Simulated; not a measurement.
Consider the formal exchange of groups at a B–S bond: `CB[S][GeH3]` + `CC(C)N` → `CBC(C)N` + `C[S][GeH3]`.

Isolated molecules relaxed with PBE0-D4/def2-TZVP; ΔE leaves out vibrations. CCSD(T)/CBS is the MP2 limit (def2-TZVPP, def2-QZVPP) plus CCSD(T) − MP2 in def2-TZVPP, frozen cores. DFT in def2-TZVPP. B3LYP here is the variant with VWN-RPA as its local correlation; programs differ in this. For Ge outer-core shells are correlated without core-valence functions, which leaves a few kJ/mol of doubt a bond. Scalar relativity is left out up to krypton. One conformer a species, not always the lowest.

```
             level  ΔE (kcal/mol)  difference from CCSD(T)/CBS
            PBE-D4           28.9                         -0.7
           PBE0-D4           29.2                         -0.4
          B3LYP-D4           28.5                         -1.1
            B2PLYP           29.6                          0.0
               PBE           29.0                         -0.6
            r2SCAN           29.8                          0.2
              PBE0           29.3                         -0.3
             B3LYP           28.6                         -1.0
    MP2/def2-TZVPP           31.1                          1.5
SCS-MP2/def2-TZVPP           30.3                          0.7
CCSD(T)/def2-TZVPP           30.4                          0.8
     HF/def2-QZVPP           28.6                         -1.0
    MP2/def2-QZVPP           30.6                          1.0
SCS-MP2/def2-QZVPP           29.8                          0.2
     MP2/CBS(def2)           30.3                          0.7
    CCSD/CBS(def2)           29.2                         -0.4
       CCSD(T)/CBS           29.6                            0
```

Largest T1 diagnostic among the species: 0.013.

In def2-TZVPP, CCSD(T) changes the Hartree–Fock value by +1.5 kcal/mol (the triples alone add +0.4 kcal/mol) and MP2 changes it by +2.3 kcal/mol.

CCSD(T)/CBS has its own doubt, a few kJ/mol and more with outer-core shells, so smaller differences from it don't rank the levels.

Wall times of runs on species here (9 to 15 atoms): PBE-D4/def2-TZVPP single point (4 runs), 1.7 to 3 s each; PBE0-D4/def2-TZVPP single point (4 runs), 2 to 3.4 s each; B3LYP-D4/def2-TZVPP single point (4 runs), 3 to 6 s each; MP2/def2-QZVPP single point (4 runs), 14 to 38 s each; PBE0-D4/def2-TZVP vibrational analysis (2 runs), 69 s to 1.7 min each; CCSD(T)/def2-TZVPP single point (4 runs), 30 s to 15 min each. They ran on 2 to 4 threads of various Arm Neoverse and Intel Xeon processors (where recorded). Some hosts were shared, and the program was a development build.
